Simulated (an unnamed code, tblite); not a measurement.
Removing an electron: Si(NMeEt)Me3 (C6H17NSi). Total charge 0; singlet. Geometry: PBE-D4/def2-SVP. The unnamed code, gas phase; energy differences of separate SCF runs; the oxidised species was run as a doublet alone.

Cartesian coordinates in Å:
```
Si 0.991 0.018 0.015
N -0.645 0.395 0.568
C -1.148 -0.218 1.782
C -1.678 0.894 -0.330
C -2.432 -0.178 -1.131
H -1.808 0.486 2.342
H -1.739 -1.154 1.617
H -0.311 -0.484 2.461
H -2.413 1.483 0.271
H -1.223 1.620 -1.036
H -3.235 0.274 -1.749
H -1.745 -0.723 -1.813
H -2.907 -0.928 -0.466
C 1.374 1.101 -1.486
H 2.426 0.940 -1.799
H 1.251 2.178 -1.254
H 0.730 0.857 -2.355
C 1.188 -1.809 -0.463
H 2.234 -2.047 -0.749
H 0.532 -2.071 -1.319
H 0.914 -2.473 0.383
C 2.212 0.400 1.410
H 2.059 -0.252 2.295
H 2.120 1.453 1.743
H 3.254 0.237 1.062
```

The xTB rows come from tblite. LC-ωPBE has ω = 0.4 bohr⁻¹.

(1) Estimate orbital energies and vertical ionisation energies at: GFN1-xTB; GFN2-xTB; PBE-D4/def2-TZVP; PBE0-D4/def2-TZVP; LC-ωPBE/def2-TZVP.

Answers

(1) 
```json
{"level": "GFN1-xTB", "−HOMO (eV)": "10.20", "vertical IE (eV)": "13.07", "−LUMO (eV)": "3.98", "HOMO–LUMO gap (eV)": "6.23"}
{"level": "GFN2-xTB", "−HOMO (eV)": "9.27", "vertical IE (eV)": "12.22", "−LUMO (eV)": "3.41", "HOMO–LUMO gap (eV)": "5.86"}
{"level": "PBE-D4/def2-TZVP", "−HOMO (eV)": "4.66", "vertical IE (eV)": "7.53", "−LUMO (eV)": "-0.03", "HOMO–LUMO gap (eV)": "4.69"}
{"level": "PBE0-D4/def2-TZVP", "−HOMO (eV)": "5.95", "vertical IE (eV)": "7.68", "−LUMO (eV)": "-0.81", "HOMO–LUMO gap (eV)": "6.76"}
{"level": "LC-ωPBE/def2-TZVP", "−HOMO (eV)": "8.63", "vertical IE (eV)": "7.88", "−LUMO (eV)": "-2.87", "HOMO–LUMO gap (eV)": "11.50"}
```

Relaxing the oxidised species (PBE-D4/def2-SVP) changes its energy by -0.30 eV at PBE-D4/def2-TZVP, so the adiabatic ionisation energy to this nearest minimum is 7.23 eV. At PBE0-D4/def2-TZVP it is 7.31 eV.   Raw xTB energy differences between charge states are shifted by several eV; the methods need an empirical correction for them.

Wall-clock times with 25 atoms in the input: PBE-D4/def2-TZVP single point in the unnamed code (3 runs), 9.5 to 20 s each on 4 threads; LC-wPBE/def2-TZVP single point in the unnamed code (2 runs), 20 to 30 s each on 4 threads; PBE0-D4/def2-TZVP single point in the unnamed code (2 runs), 19 to 57 s each on 4 threads. They ran on Intel Xeon at 2.5 GHz. The hosts were shared with other jobs. The unnamed code was a development build.
